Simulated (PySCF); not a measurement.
Family: organo-tetrel cages (RE)4S6. Isolated molecules, 0 K electronic values unless said otherwise. Each species was relaxed from one start; no search for lower structures was made at this level. In the def2 sets, heavy atoms carry core potentials.

The numbers are results of PBE0-D3(BJ)/def2-SVP // PBE-D3(BJ)/def2-SVP (PySCF 2.14.0), not measurements. All candidates: neutral, multiplicity 1. 

The HOMO is -7.12 eV and the HOMO–LUMO gap comes out as 5.15 eV. The LUMO is -1.97 eV.

### Question
Name which member has these values.
A. (C6H5Si)4S6
B. (C6H5Sn)4S6
C. (CH3Si)4S6
D. (CH3Ge)4S6

### Answer
B, (C6H5Sn)4S6. The others give (C6H5Si)4S6: -7.15 eV, 5.87 eV, -1.28 eV; (CH3Ge)4S6: -7.09 eV, 6.09 eV, -1.00 eV; (CH3Si)4S6: -7.21 eV, 6.28 eV, -0.93 eV
